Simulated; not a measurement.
Calculated with an electronic-structure code (gas phase, PBE0-D4/def2-TZVP geometries, no zero-point term in ΔE). CBS: MP2 limit from def2 TZ/QZ plus the TZ coupled-cluster correction, frozen cores. This one scheme is used for every species. Functionals use def2-TZVPP. B3LYP here is the variant with VWN-RPA as its local correlation; programs differ in this. HSE06 is defined as in plane-wave codes. One conformer a species, not always the lowest.

Reaction (formal exchange of groups at the Si–C bond): `C#C[Si](F)(F)C#C` + `N=CO` → `C#C[SiH](F)F` + `C#COC=N`

```
             level  ΔE (kJ/mol)  difference from CCSD(T)/CBS
            PBE-D4        139.4                        -17.8
         revPBE-D4        140.7                        -16.5
            B97M-V        154.2                         -3.0
           PBE0-D4        145.4                        -11.8
          B3LYP-D4        146.0                        -11.2
        r2SCANh-D4        150.2                         -7.0
        r2SCAN0-D4        151.4                         -5.8
          HSE06-D4        145.5                        -11.7
          BHLYP-D4        152.2                         -5.0
      CAM-B3LYP-D4        145.5                        -11.7
           ωB97X-V        145.9                        -11.3
           ωB97M-V        151.3                         -5.9
            B2PLYP        150.3                         -6.9
          PBE-QIDH        152.3                         -4.9
               PBE        138.2                        -19.0
            revPBE        140.6                        -16.6
              BLYP        139.6                        -17.6
            r2SCAN        148.8                         -8.4
              PBE0        144.2                        -13.0
             B3LYP        144.0                        -13.2
           r2SCANh        149.7                         -7.5
           r2SCAN0        150.9                         -6.3
             HSE06        144.2                        -13.0
         CAM-B3LYP        144.1                        -13.1
           LC-ωPBE        144.4                        -12.8
RPA@PBE/def2-TZVPP        150.3                         -6.9
       HF/def2-SVP        146.9                        -10.3
      MP2/def2-SVP        145.9                        -11.3
     CCSD/def2-SVP        141.9                        -15.3
  CCSD(T)/def2-SVP        140.2                        -17.0
    MP2/def2-TZVPP        158.9                          1.7
SCS-MP2/def2-TZVPP        156.3                         -0.9
   CCSD/def2-TZVPP        155.6                         -1.6
CCSD(T)/def2-TZVPP        154.4                         -2.8
     HF/def2-QZVPP        154.9                         -2.3
    MP2/def2-QZVPP        160.5                          3.3
SCS-MP2/def2-QZVPP        158.3                          1.1
      HF/CBS(def2)        154.9                         -2.3
     MP2/CBS(def2)        161.6                          4.4
    CCSD/CBS(def2)        158.4                          1.2
       CCSD(T)/CBS        157.2                            0
```

Largest T1 diagnostic among the species: 0.015.

At CCSD(T), def2-SVP lies −17.0 kJ/mol from the extrapolated value and def2-TZVPP −2.8 kJ/mol. Leaving LDA and LC-ωPBE aside and taking each functional with its dispersion term where it has one, the values spread over 14.8 kJ/mol, from PBE-D4 to B97M-V. LDA lies −9.0 kJ/mol from PBE without D4. From PBE to PBE0 (25 % exact exchange), in def2-TZVPP and without D4, ΔE moves by +6.0 kJ/mol.

CCSD(T)/CBS has its own doubt, a few kJ/mol and more with outer-core shells, so smaller differences from it don't rank the levels.

Wall times of runs on species here (6 to 9 atoms): revPBE-D4/def2-TZVPP single point (4 runs), 0.75 to 2.1 s each on 2 to 4 threads; CCSD(T)/def2-SVP single point (4 runs), 0.55 to 6.5 s each on 2 to 4 threads; HSE06-D4/def2-TZVPP single point, 3.2 s on 2 threads; wB97X-V/def2-TZVPP single point (4 runs), 2.7 to 8.5 s each on 2 to 4 threads; MP2/def2-QZVPP single point (3 runs), 16 to 20 s each on 2 to 4 threads; CCSD(T)/def2-QZVPP single point, 9.2 min on 2 threads. They ran on Arm Neoverse V1 or Arm Neoverse V2 (where recorded). Some hosts were shared, and the program was a development build.
